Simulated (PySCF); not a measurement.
PySCF job for Mg(F)(SH) (FHMgS), SMILES [SH][Mg][F], PBE/def2-TZVPD. Geometry optimised at B3LYP-D3(BJ)/def2-TZVP. The values are those of a single conformer.

```python
import numpy as np
from pyscf import gto, scf, dft, lo
from pyscf.data import radii
from pyscf.prop.polarizability import rks as pol

mol = gto.M(
    atom='''
    Mg    0.00966606   -0.60862693    0.00000000
    F    -0.01104993   -2.36321576   -0.00000000
    S     0.07796412    1.67437026   -0.00000000
    H    -1.26396929    1.78254095   -0.00000000
    ''',
    basis='def2-TZVPD',
    charge=0,
    spin=0,
    symmetry=True,
    max_memory=1600,
    verbose=4,
)
mf = dft.RKS(mol, xc='pbe').density_fit(auxbasis='def2-universal-jkfit')
mf.grids.level = 3
mf.conv_tol = 1e-10
mf.max_cycle = 100
mf.kernel()
mf.analyze()

# [left out here: the lines that compute and print the populations, bond orders and multipoles]
```

Log of the run:

```
PySCF version 2.14.0

[INPUT] verbose = 4
[INPUT] num. atoms = 4
[INPUT] num. electrons = 38
[INPUT] charge = 0
[INPUT] spin (= nelec alpha-beta = 2S) = 0
[INPUT] symmetry True subgroup None
[INPUT] Mole.unit = angstrom
[INPUT] Symbol           X                Y                Z      unit          X                Y                Z       unit  Magmom
[INPUT]  1 Mg     0.009666060000  -0.608626930000   0.000000000000 AA    0.018266206104  -1.150138209735   0.000000000000 Bohr   0.0
[INPUT]  2 F     -0.011049930000  -2.363215760000   0.000000000000 AA   -0.020881341396  -4.465830559656   0.000000000000 Bohr   0.0
[INPUT]  3 S      0.077964120000   1.674370260000   0.000000000000 AA    0.147330834343   3.164101222517   0.000000000000 Bohr   0.0
[INPUT]  4 H     -1.263969290000   1.782540950000   0.000000000000 AA   -2.388555787961   3.368514201322   0.000000000000 Bohr   0.0

nuclear repulsion = 105.655052831371
point group symmetry = Cs
symmetry origin: [-9.94592689e-10  5.47025991e-09  0.00000000e+00]
symmetry axis x: [1.00000000e+00 1.30176045e-09 0.00000000e+00]
symmetry axis y: [-1.30176045e-09  1.00000000e+00  0.00000000e+00]
symmetry axis z: [0. 0. 1.]
num. orbitals of irrep A' = 89
num. orbitals of irrep A" = 41
number of shells = 48
number of NR pGTOs = 194
number of NR cGTOs = 130
basis = def2-TZVPD
ecp = {}


[settings echo left out]
init E= -698.454125918471
HOMO (A") = -0.291270649931127  LUMO (A') = -0.104840958077675  gap/eV = 5.07301
cycle= 1 E= -698.352506071448  delta_E= 0.102  |g|= 0.845  |ddm|= 1.72
HOMO (A") = -0.112562940220428  LUMO (A') = -0.0533466430902099  gap/eV = 1.61136
cycle= 2 E= -696.646564875673  delta_E= 1.71  |g|= 3.13  |ddm|=  2.3
HOMO (A") = -0.180160714399975  LUMO (A') = -0.0814903484947014  gap/eV = 2.68496
cycle= 3 E= -698.456118465198  delta_E= -1.81  |g|= 0.331  |ddm|= 1.75
HOMO (A") = -0.259225613786883  LUMO (A') = -0.088387701924459  gap/eV = 4.64874
cycle= 4 E= -698.479517734648  delta_E= -0.0234  |g|= 0.245  |ddm|= 0.58
HOMO (A") = -0.234561307711111  LUMO (A') = -0.0879775058321934  gap/eV = 3.98875
cycle= 5 E= -698.49402633281  delta_E= -0.0145  |g|= 0.0451  |ddm|= 0.201
HOMO (A") = -0.23016914431709  LUMO (A') = -0.0862382734138643  gap/eV = 3.91656
cycle= 6 E= -698.494403331861  delta_E= -0.000377  |g|= 0.0166  |ddm|= 0.0354
HOMO (A") = -0.229946358011643  LUMO (A') = -0.0867760098424129  gap/eV = 3.89586
cycle= 7 E= -698.494466406702  delta_E= -6.31e-05  |g|= 0.0038  |ddm|= 0.0119
HOMO (A") = -0.230143056557102  LUMO (A') = -0.0867351144894897  gap/eV = 3.90233
cycle= 8 E= -698.494470443599  delta_E= -4.04e-06  |g|= 0.000703  |ddm|= 0.00347
HOMO (A") = -0.230192138491116  LUMO (A') = -0.0867176344545921  gap/eV = 3.90414
cycle= 9 E= -698.494470577349  delta_E= -1.34e-07  |g|= 0.000258  |ddm|= 0.00081
HOMO (A") = -0.230202690621041  LUMO (A') = -0.0867259810320624  gap/eV = 3.90420
cycle= 10 E= -698.494470596489  delta_E= -1.91e-08  |g|= 5.32e-05  |ddm|= 0.000238
HOMO (A") = -0.230196812181319  LUMO (A') = -0.0867236666776736  gap/eV = 3.90410
cycle= 11 E= -698.494470597102  delta_E= -6.12e-10  |g|= 4.3e-06  |ddm|= 4.25e-05
HOMO (A") = -0.230197022543241  LUMO (A') = -0.086723699026914  gap/eV = 3.90411
cycle= 12 E= -698.494470597102  delta_E=    0  |g|= 4.62e-07  |ddm|= 3.02e-06
HOMO (A") = -0.230196901994526  LUMO (A') = -0.0867236863813914  gap/eV = 3.90411
Extra cycle  E= -698.494470597102  delta_E= -1.14e-13  |g|= 8.06e-07  |ddm|= 1.06e-06
converged SCF energy = -698.494470597102
**** SCF Summaries ****
Total Energy =                        -698.494470597101667
Nuclear Repulsion Energy =             105.655052831370725
One-electron Energy =                -1181.268251481694051
Two-electron Energy =                  377.118728053221616
Two-electron Coulomb Energy =          429.816737838073834
DFT Exchange-Correlation Energy =      -52.698009784852218
HOMO-LUMO gap [eV] =                     3.904105053579709
Wave-function symmetry = A'
occupancy for each irrep:     A'   A"
                              15    4
**** MO energy ****
MO #1 (A' #1), energy= -88.0316891968557 occ= 2
MO #2 (A' #2), energy= -46.262945742959 occ= 2
MO #3 (A' #3), energy= -24.1769203191802 occ= 2
MO #4 (A' #4), energy= -7.65935634966197 occ= 2
MO #5 (A' #5), energy= -5.68043434321282 occ= 2
MO #6 (A' #6), energy= -5.67602273905178 occ= 2
MO #7 (A" #1), energy= -5.67284454107981 occ= 2
MO #8 (A' #7), energy= -2.96614346672287 occ= 2
MO #9 (A' #8), energy= -1.76035491929751 occ= 2
MO #10 (A" #2), energy= -1.75945221011035 occ= 2
MO #11 (A' #9), energy= -1.75229444049731 occ= 2
MO #12 (A' #10), energy= -0.984664888178393 occ= 2
MO #13 (A' #11), energy= -0.642789826624444 occ= 2
MO #14 (A' #12), energy= -0.362868965085668 occ= 2
MO #15 (A' #13), energy= -0.328730367902472 occ= 2
MO #16 (A' #14), energy= -0.302027254509386 occ= 2
MO #17 (A" #3), energy= -0.301796696975694 occ= 2
MO #18 (A' #15), energy= -0.270202931025115 occ= 2
MO #19 (A" #4), energy= -0.230196901994526 occ= 2
[...]
MO #83 (A" #26), energy= 1.58757986746071 occ= 0
MO #84 (A' #58), energy= 1.59112550334119 occ= 0
MO #85 (A' #59), energy= 1.68097332488027 occ= 0
MO #86 (A" #27), energy= 1.71593770506963 occ= 0
MO #87 (A' #60), energy= 1.73974011975166 occ= 0
MO #88 (A' #61), energy= 1.7833933323643 occ= 0
MO #89 (A" #28), energy= 1.78362759179166 occ= 0
MO #90 (A' #62), energy= 1.7943430229111 occ= 0
MO #91 (A' #63), energy= 1.90205036179852 occ= 0
MO #92 (A" #29), energy= 1.9108108729095 occ= 0
MO #93 (A' #64), energy= 1.99010465886239 occ= 0
MO #94 (A" #30), energy= 2.12199329558944 occ= 0
MO #95 (A' #65), energy= 2.1431823752582 occ= 0
MO #96 (A" #31), energy= 2.21558418826525 occ= 0
MO #97 (A' #66), energy= 2.22540570161535 occ= 0
MO #98 (A' #67), energy= 2.23399435445977 occ= 0
MO #99 (A" #32), energy= 2.26926103692259 occ= 0
MO #100 (A' #68), energy= 2.27646464908985 occ= 0
MO #101 (A' #69), energy= 2.62902995138498 occ= 0
MO #102 (A' #70), energy= 2.68652346410782 occ= 0
MO #103 (A' #71), energy= 2.91080199793175 occ= 0
MO #104 (A" #33), energy= 3.30567385806322 occ= 0
MO #105 (A' #72), energy= 3.31272535646075 occ= 0
MO #106 (A' #73), energy= 3.55273420145701 occ= 0
MO #107 (A' #74), energy= 4.06335610179087 occ= 0
MO #108 (A' #75), energy= 5.02270643187878 occ= 0
MO #109 (A" #34), energy= 6.26852883404554 occ= 0
MO #110 (A' #76), energy= 6.26938526687001 occ= 0
MO #111 (A" #35), energy= 6.32401765119423 occ= 0
MO #112 (A' #77), energy= 6.32814390035607 occ= 0
MO #113 (A' #78), energy= 6.57558426031083 occ= 0
MO #114 (A" #36), energy= 6.78279709175163 occ= 0
MO #115 (A' #79), energy= 6.78293789882877 occ= 0
MO #116 (A" #37), energy= 6.79307467377258 occ= 0
MO #117 (A' #80), energy= 6.7930774936873 occ= 0
MO #118 (A" #38), energy= 6.82513364854224 occ= 0
MO #119 (A' #81), energy= 6.82674592458148 occ= 0
MO #120 (A' #82), energy= 6.89473304673751 occ= 0
MO #121 (A" #39), energy= 8.34987672486824 occ= 0
MO #122 (A' #83), energy= 8.3545791402013 occ= 0
MO #123 (A" #40), energy= 8.38716010188189 occ= 0
MO #124 (A' #84), energy= 8.38934899684973 occ= 0
MO #125 (A' #85), energy= 8.57222438425178 occ= 0
MO #126 (A" #41), energy= 8.79579785483823 occ= 0
MO #127 (A' #86), energy= 8.86813079754078 occ= 0
MO #128 (A' #87), energy= 8.99735350221917 occ= 0
MO #129 (A' #88), energy= 19.0113652998229 occ= 0
MO #130 (A' #89), energy= 56.6037299110442 occ= 0
 ** Mulliken pop on meta-lowdin orthogonal AOs  **
 ** Mulliken pop  **
pop of  0 Mg 1s           1.99998
pop of  0 Mg 2s           1.99957
pop of  0 Mg 3s           0.40042
pop of  0 Mg 4s           0.00697
pop of  0 Mg 5s           0.00019
pop of  0 Mg 2px          1.99968
pop of  0 Mg 2py          1.99983
pop of  0 Mg 2pz          1.99971
pop of  0 Mg 3px          0.00902
pop of  0 Mg 3py          0.01054
pop of  0 Mg 3pz          0.02193
pop of  0 Mg 4px          0.00126
pop of  0 Mg 4py          0.00575
pop of  0 Mg 4pz          0.00153
pop of  0 Mg 5px          0.00218
pop of  0 Mg 5py          0.00286
pop of  0 Mg 5pz          0.00240
pop of  0 Mg 6px          0.00011
pop of  0 Mg 6py          0.00271
pop of  0 Mg 6pz          0.00014
pop of  0 Mg 3dxy         0.00081
pop of  0 Mg 3dyz         0.00120
pop of  0 Mg 3dz^2        0.00022
pop of  0 Mg 3dxz         0.00000
pop of  0 Mg 3dx2-y2      0.00065
pop of  0 Mg 4dxy         0.00535
pop of  0 Mg 4dyz         0.01011
pop of  0 Mg 4dz^2        0.00059
pop of  0 Mg 4dxz         0.00002
pop of  0 Mg 4dx2-y2      0.00163
pop of  0 Mg 5dxy         0.00105
pop of  0 Mg 5dyz         0.00043
pop of  0 Mg 5dz^2        0.00015
pop of  0 Mg 5dxz         0.00002
pop of  0 Mg 5dx2-y2      0.00055
pop of  1 F 1s            1.99995
pop of  1 F 2s            1.95522
pop of  1 F 3s            0.00440
pop of  1 F 4s            0.00098
pop of  1 F 5s            0.00058
pop of  1 F 6s            0.00042
pop of  1 F 2px           1.96635
pop of  1 F 2py           1.90809
pop of  1 F 2pz           1.96728
pop of  1 F 3px           0.01149
pop of  1 F 3py           0.00448
pop of  1 F 3pz           0.01200
pop of  1 F 4px           0.00023
pop of  1 F 4py           0.00099
pop of  1 F 4pz           0.00072
pop of  1 F 5px           0.00042
pop of  1 F 5py           0.00169
pop of  1 F 5pz           0.00076
pop of  1 F 3dxy          0.00190
pop of  1 F 3dyz          0.00191
pop of  1 F 3dz^2         0.00059
pop of  1 F 3dxz          0.00000
pop of  1 F 3dx2-y2       0.00177
pop of  1 F 4dxy          0.00172
pop of  1 F 4dyz          0.00188
pop of  1 F 4dz^2         0.00028
pop of  1 F 4dxz          0.00000
pop of  1 F 4dx2-y2       0.00084
pop of  1 F 5dxy          0.00128
pop of  1 F 5dyz          0.00170
pop of  1 F 5dz^2         0.00012
pop of  1 F 5dxz          0.00000
pop of  1 F 5dx2-y2       0.00038
pop of  1 F 4f-3          0.00002
pop of  1 F 4f-2          0.00000
pop of  1 F 4f-1          0.00001
pop of  1 F 4f+0          0.00001
pop of  1 F 4f+1          0.00000
pop of  1 F 4f+2          0.00001
pop of  1 F 4f+3          0.00002
pop of  2 S 1s            1.99999
pop of  2 S 2s            1.99961
pop of  2 S 3s            1.80591
pop of  2 S 4s            0.00447
pop of  2 S 5s            0.00072
pop of  2 S 6s            0.00057
pop of  2 S 2px           1.99981
pop of  2 S 2py           1.99984
pop of  2 S 2pz           1.99987
pop of  2 S 3px           1.24224
pop of  2 S 3py           1.69883
pop of  2 S 3pz           1.94997
pop of  2 S 4px           0.00418
pop of  2 S 4py           0.00174
pop of  2 S 4pz           0.00795
pop of  2 S 5px           0.00032
pop of  2 S 5py           0.00188
pop of  2 S 5pz           0.00023
pop of  2 S 6px           0.00009
pop of  2 S 6py           0.00101
pop of  2 S 6pz           0.00023
pop of  2 S 7px           0.00005
pop of  2 S 7py           0.00009
pop of  2 S 7pz           0.00002
pop of  2 S 3dxy          0.00366
pop of  2 S 3dyz          0.00594
pop of  2 S 3dz^2         0.00589
pop of  2 S 3dxz          0.00186
pop of  2 S 3dx2-y2       0.01467
pop of  2 S 4dxy          0.00158
pop of  2 S 4dyz          0.00354
pop of  2 S 4dz^2         0.00047
pop of  2 S 4dxz          0.00017
pop of  2 S 4dx2-y2       0.00090
pop of  2 S 5dxy          0.00060
pop of  2 S 5dyz          0.00135
pop of  2 S 5dz^2         0.00019
pop of  2 S 5dxz          0.00000
pop of  2 S 5dx2-y2       0.00028
pop of  2 S 4f-3          0.00010
pop of  2 S 4f-2          0.00000
pop of  2 S 4f-1          0.00039
pop of  2 S 4f+0          0.00052
pop of  2 S 4f+1          0.00036
pop of  2 S 4f+2          0.00001
pop of  2 S 4f+3          0.00013
pop of  3 H 1s            0.87792
pop of  3 H 2s            0.00686
pop of  3 H 3s            0.00125
pop of  3 H 2px           0.00230
pop of  3 H 2py           0.00263
pop of  3 H 2pz           0.00340
pop of  3 H 3px           0.00129
pop of  3 H 3py           0.00091
pop of  3 H 3pz           0.00117
 [note: PySCF takes these on meta-Lowdin orbitals]
 ** Mulliken atomic charges  **
charge of    0Mg =      1.51044
charge of    1F =     -0.85049
charge of    2S =     -0.76221
charge of    3H =      0.10226
Dipole moment(X, Y, Z, Debye): -0.55947,  0.70872,  0.00000
Mulliken charges [ 0.9734 -0.6395 -0.5302  0.1963] spin [0. 0. 0. 0.]
lowdin charges [ 0.6949 -0.5582  0.1494 -0.2861] spin [0. 0. 0. 0.]
meta_lowdin charges [ 1.5104 -0.8505 -0.7622  0.1023] spin [0. 0. 0. 0.]
IAO charges [ 1.59   -0.8819 -0.8096  0.1015] spin [0. 0. 0. 0.]
bond order Mg1-F2: Mayer 0.614, Wiberg (Lowdin) 1.193
bond order Mg1-S3: Mayer 0.945, Wiberg (Lowdin) 1.313
bond order F2-S3: Mayer -0.032, Wiberg (Lowdin) 0.119
bond order Mg1-H4: Mayer 0.020, Wiberg (Lowdin) 0.204
bond order S3-H4: Mayer 0.950, Wiberg (Lowdin) 1.604
dipole / D [-0.5595  0.7087  0.    ] traceless quadrupole (Buckingham) / D A [[ 11.5205  -2.6057   0.    ]
 [ -2.6057 -17.1472   0.    ]
 [  0.       0.       5.6267]]
ESP charges [ 0.9223 -0.5493 -0.4934  0.1204]
Isotropic polarizability 48.1255410086
Polarizability anisotropy 16.0870518853
```

Self-consistency was reached.
